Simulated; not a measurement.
C2H4O2, charge +1, doublet, geometry from GFN2-xTB (a state made from the parent by changing its charge; the spin is typed, not shown lowest); MP2/3-21G.

A correct input:

The input:
Input:
```yaml
crystal:
  periodic: [false, false, false]
  atoms:
    - {symbol: C, position_ang: [-1.32042707, -0.34233683, 0.10969151]}
    - {symbol: C, position_ang: [0.16773184, 0.07655207, -0.03935270]}
    - {symbol: O, position_ang: [1.01383999, -0.61812188, 0.59301465]}
    - {symbol: O, position_ang: [0.22080451, 1.02845262, -0.76494638]}
    - {symbol: H, position_ang: [-2.00780565, 0.29290902, -0.45854172]}
    - {symbol: H, position_ang: [-1.37266535, -1.36484274, -0.28366076]}
    - {symbol: H, position_ang: [-1.54266230, -0.24051275, 1.17890456]}
    - {symbol: H, position_ang: [1.96214867, -0.37549092, 0.51671879]}
basis:
  gaussian:
    orbitals: 3-21G.json
total_charge: 1
magnetization: {spin_polarized: true, initial_magnetization: 1}
correlation: {method: mp2}
```
The basis file holds 3-21G in the JSON format of the Basis Set Exchange.

It converges to -226.57003 Eh.

Edit:
```diff
 correlation: {method: mp2}
+accuracy: tight
```

### Question
Predict the outcome of the edited job.

### Answer
accuracy has a value that isn't offered. The program stops before any SCF cycle: `Error: YAML parse error: error: line 18 column 1: unknown variant 'tight', expected one of low, medium, high`.

Edit:
```diff
-    - {symbol: H, position_ang: [-1.54266230, -0.24051275, 1.17890456]}
+    - {symbol: H, position_ang: [-1.38709764, -0.31178961, 0.43045543]}
```

### Question
What does the program do after this edit?

### Answer
Two atoms were placed far too close. The run ends without an error, but with the wrong result: -223.65347 Eh against -226.57003 Eh for the correct input (2.92 Eh).

Edit:
```diff
   gaussian:
-    orbitals: 3-21G.json
+  orbitals: 3-21G.json
 total_charge: 1
```

### Question
What happens when this is run?

### Answer
The block under gaussian lost its indent. The program stops before any SCF cycle: `Error: YAML parse error: error: line 13 column 11: 'gaussian:' is empty; name the basis at 'orbitals', or remove the key`.

Edit:
```diff
 total_charge: 1
-magnetization: {spin_polarized: true, initial_magnetization: 1}
+magnetization: {spin_polarized: true, initial_magnetization: 2}
 correlation: {method: mp2}
```

### Question
What happens when this is run?

### Answer
initial_magnetization was given the multiplicity, not the unpaired electrons. The program stops before any SCF cycle: `Error: a molecule whose nuclei and cores have a total charge of 32 cannot have a net charge of 1 together with 2 unpaired electrons`.
